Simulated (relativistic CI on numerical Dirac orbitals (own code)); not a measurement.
Line list: Forbidden lines, Ts XCII

Calculated at this level of theory: Dirac-Coulomb-Breit CI, separate exchange-only KLI orbitals for each configuration, model QED, unscaled Slater integrals (own radial code, finite nucleus).

CI space (outside the closed core [Ne]): 3s²3p⁶3d⁸, 3s²3p⁵3d⁹, 3s²3p⁴3d¹⁰, 3s3p⁶3d⁹, 3s²3p⁶3d⁷4s, 3p⁶3d¹⁰, 3s3p⁵3d¹⁰, 3s²3p⁶3d⁷4p, 3s²3p⁶3d⁷4d, 3s²3p⁴3d⁹4s, 3s²3p⁵3d⁸4s, 3s²3p⁶3d⁶4s², 3s²3p⁶3d⁷4f, 3s²3p⁴3d⁹4p, 3s²3p⁶3d⁶4s4p, 3s²3p⁵3d⁸4p, 3s²3p⁴3d⁹4d, 3s²3p⁶3d⁶4s4d, 3s²3p⁶3d⁷5s, 3s²3p⁶3d⁶4p², 3s²3p⁵3d⁷4s², 3s²3p⁵3d⁸4d, 3s3p⁵3d⁹4s, 3s²3p⁶3d⁷5p, 3s²3p⁶3d⁶4p4d, 3s²3p⁵3d⁸4f, 3s²3p⁵3d⁷4s4p, 3s²3p⁶3d⁷5d, 3s²3p⁶3d⁷5f, 3s3p⁶3d⁸4s, 3s3p⁵3d⁹4p, 3s²3p⁶3d⁷5g, 3s²3p⁵3d⁷4p², 3s²3p⁴3d⁸4s², 3s²3p⁶3d⁷6s, 3s3p⁶3d⁷4s². Levels of other configurations are missing.

| λ vac (Å) | Lower | Upper | Type | A (s⁻¹) | gf | Branching (%) |
| --- | --- | --- | --- | --- | --- | --- |
| 2.4994 | 3s²3p⁶3d⁸ ³F4 [1] | 3s²3p⁶3d⁷4s ³P2 [45] | E2 | 1.28e+11 | 5.99e-04 | 33.4 |
| 2.4999 | 3s²3p⁶3d⁸ ¹D2 [2] | 3s²3p⁶3d⁷4s ¹F3 [48] | E2 | 1.27e+11 | 8.35e-04 | 47.6 |
| 2.5013 | 3s²3p⁶3d⁸ ¹S0 [3] | 3s²3p⁶3d⁷4s ³D2 [51] | E2 | 1.16e+11 | 5.44e-04 | 41.5 |
| 2.5038 | 3s²3p⁶3d⁸ ¹D2 [2] | 3s²3p⁶3d⁷4s ³F4 [46] | E2 | 1.01e+11 | 8.53e-04 | 50.7 |
| 2.5046 | 3s²3p⁶3d⁸ ³F4 [1] | 3s²3p⁶3d⁷4s ³H6 [38] | E2 | 1.35e+11 | 1.66e-03 | 85.4 |
| 2.5084 | 3s²3p⁶3d⁸ ³F4 [1] | 3s²3p⁶3d⁷4s ³F4 [37] | E2 | 6.27e+10 | 5.33e-04 | 20.3 |
| 2.5113 | 3s²3p⁶3d⁸ ³F4 [1] | 3s²3p⁶3d⁷4s ⁵F5 [36] | E2 | 9.88e+10 | 1.03e-03 | 78.3 |
| 2.8293 | 3s²3p⁶3d⁸ ³F4 [1] | 3s²3p⁶3d⁷4s ³D3 [24] | E2 | 1.12e+11 | 9.38e-04 | 76.9 |
| 2.8378 | 3s²3p⁶3d⁸ ¹G4 [6] | 3s²3p⁶3d⁷4s ¹F3 [48] | E2 | 1.17e+11 | 9.86e-04 | 43.6 |
| 2.8380 | 3s²3p⁶3d⁸ ¹D2 [2] | 3s²3p⁶3d⁷4s ¹D2 [25] | E2 | 1.06e+11 | 6.40e-04 | 34.9 |
| 2.8381 | 3s²3p⁶3d⁸ ³P2 [5] | 3s²3p⁶3d⁷4s ³F3 [47] | E2 | 9.18e+10 | 7.76e-04 | 45.1 |
| 2.8389 | 3s²3p⁶3d⁸ ³F4 [1] | 3s²3p⁶3d⁷4s ³P2 [22] | E2 | 8.65e+10 | 5.23e-04 | 49.8 |
| 2.8453 | 3s²3p⁶3d⁸ ³F3 [4] | 3s²3p⁶3d⁷4s ³F4 [37] | E2 | 1.24e+11 | 1.35e-03 | 40.0 |
| 2.8455 | 3s²3p⁶3d⁸ ³P2 [5] | 3s²3p⁶3d⁷4s ³P2 [45] | E2 | 1.57e+11 | 9.53e-04 | 41.0 |
| 2.8486 | 3s²3p⁶3d⁸ ¹D2 [2] | 3s²3p⁶3d⁷4s ¹P1 [23] | E2 | 2.49e+11 | 9.09e-04 | 89.8 |
| 2.8509 | 3s²3p⁶3d⁸ ³F3 [4] | 3s²3p⁶3d⁷4s ³F3 [35] | E2 | 1.52e+11 | 1.29e-03 | 55.9 |
| 2.8523 | 3s²3p⁶3d⁸ ¹G4 [6] | 3s²3p⁶3d⁷4s ¹H5 [42] | E2 | 2.03e+11 | 2.73e-03 | 71.8 |
| 2.8526 | 3s²3p⁶3d⁸ ³F4 [1] | 3s²3p⁶3d⁷4s ³F4 [21] | E2 | 2.36e+11 | 2.59e-03 | 70.1 |
| 2.8577 | 3s²3p⁶3d⁸ ³F4 [1] | 3s²3p⁶3d⁷4s ⁵F5 [20] | E2 | 7.03e+10 | 9.47e-04 | 96.0 |
| 2.8644 | 3s²3p⁶3d⁸ ¹D2 [2] | 3s²3p⁶3d⁷4s ³F4 [21] | E2 | 8.65e+10 | 9.58e-04 | 25.7 |

Terms are leading LS components. Brackets give the number of a level in order of energy, since labels repeat. The list gives strong lines, with weight on those to low levels, among the lowest 400 of 9188 levels, so that lines to higher ones, which can be the strongest, are missing. Levels whose partners in the same complex of configurations lie outside the list can be far off, and so can their lines. Rates are taken at the computed energies, electric ones in the length gauge.

At this charge energies of transitions that change n are usually good to better than 1 %, and those within a shell (Δn = 0) to a few per cent.

LS names give the leading component of a level, which can be under half, so a name can repeat, a term be missing and a line seem to break the LS rules.

Time and hardware: the run behind this needed 18 s on one thread (processor not recorded).
